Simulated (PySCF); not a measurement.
# Spinor energies of Mt⁷³⁺ (meitnerium, charge +73)

Start: [Kr]. Calculated with PySCF 2.14 in an uncontracted even-tempered set (17 s from 6.7 bohr⁻², ratio 2.6; 16 p from 8.7 bohr⁻², ratio 2.6; 11 d from 8.7 bohr⁻², ratio 2.6; 5 f from 9 bohr⁻², ratio 2.8): generalised Hartree-Fock with the X2C-1e Hamiltonian and a Gaussian nucleus; spin-orbit coupling (SO) screened by Boettger's factors.

```csv
spinor shell,electrons,"ε, screened SO (eV)",weight of nominal j (screened SO),"rms radius, screened SO (bohr)"
1s1/2,2,-183370.2,1.000,0.0114
2s1/2,2,-40902.6,1.000,0.0467
2p1/2,2,-39852.2,1.000,0.0383
2p3/2,4,-30569.0,1.000,0.0503
3s1/2,2,-14366.3,1.000,0.119
3p1/2,2,-13893.6,1.000,0.112
3p3/2,4,-11564.4,1.000,0.134
3d3/2,4,-10879.3,1.000,0.115
3d5/2,6,-10459.2,1.000,0.120
4s1/2,2,-6866.4,1.000,0.241
4p1/2,2,-6641.7,1.000,0.235
4p3/2,4,-5843.4,1.000,0.266
```

```
   quantity   screened SO
E (hartree)  -38929.27154
        M_J             0
       ⟨J²⟩         0.000
       ⟨L²⟩         0.505
       ⟨S²⟩         0.505
```

Breit and QED terms are absent; they matter most for the inner s and p1/2 levels.

Densities and radii are taken from the X2C orbitals without a picture-change correction, which distorts them close to the nucleus.

Timing: the PySCF run behind this needed 18 s on one thread of Arm Neoverse V2. The host was shared with other jobs, which can slow a run. Work shared with other runs, such as the integrals, isn't counted.
